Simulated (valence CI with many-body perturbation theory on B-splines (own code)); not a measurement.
Values are calculated unless marked as measured or tabulated.
# Basis-set convergence for Cm XXIV

Method: configuration interaction combined with many-body perturbation theory (CI+MBPT): five valence electrons over a frozen Dirac-Fock core [Xe] 4f14, radial functions for each j: 7 s, 7 p, 8 d, 6 f, 4 g, 1 h, with the one-electron correlation potential Σ1, the two-electron term Σ2, the three-electron term Σ3, Breit, model QED; selected CI, second order for the rest, scaled by the run's own slope (own B-spline code, finite nucleus).

No measured spectrum was set against this ion. As an estimate, terms of the open shell hold to 2 to 4 % of their energy, and close levels can change places. Among the levels kept, up to 320 cm⁻¹ of a level comes from second order outside the variational space, and about a tenth of that is noise between levels of different J, which matters for small intervals. Only levels of the ground parity were solved; by the run's estimate the other parity begins above the list, which can be wrong where configurations are misplaced.

The reference run has the lowest level (5d3/2^4 5d5/2) J=5/2 and an ionisation energy of 612.162 eV. Its largest variational space holds 19999 state functions.

Levels are named by their leading jj configuration (3d3/2^4 stands for four electrons in 3d with j = 3/2), which in mixed levels can hold well under half, so a name can repeat and another be missing. Letters in brackets count levels of one name in rising energy.

Changed runs:
A. basis 6 s, 6 p, 5 d, 5 f, 1 g
B. basis 5 s, 5 p, 4 d, 4 f

Excitation energies of the reference run in cm⁻¹, and shifts in cm⁻¹:

```tsv
Level	Reference	A	B
(5d3/2^3 5d5/2^2) J=5/2 [a]	84984	-251	-604
(5d3/2^3 5d5/2^2) J=7/2 [a]	107866	-87	+390
(5d3/2^3 5d5/2^2) J=3/2 [a]	110455	-65	+315
(5d3/2^3 5d5/2^2) J=11/2	113417	+0.3	+428
(5d3/2^3 5d5/2^2) J=9/2	120812	-33	+792
(5d3/2^3 5d5/2^2) J=5/2 [b]	126197	-22	+1027
(5d3/2^3 5d5/2^2) J=1/2	131365	-15	+975
(5d3/2^3 5d5/2^2) J=7/2 [b]	135110	+56	+1327
(5d3/2^3 5d5/2^2) J=3/2 [b]	164348	+164	+1603
(5d3/2^2 5d5/2^3) J=5/2 [a]	192118	-237	-336
(5d3/2^2 5d5/2^3) J=7/2 [a]	207629	-214	+264
(5d3/2^2 5d5/2^3) J=11/2	211454	-124	+262
Ionisation energy (eV)	612.162	-0.079	-0.216
```

Timing: 3 timed runs behind this took 92 s to 4.7 min of wall time each, on one thread of Intel Xeon Platinum 8259CL (Skylake/Cascade Lake). The hosts were shared with other jobs, which can slow a run.
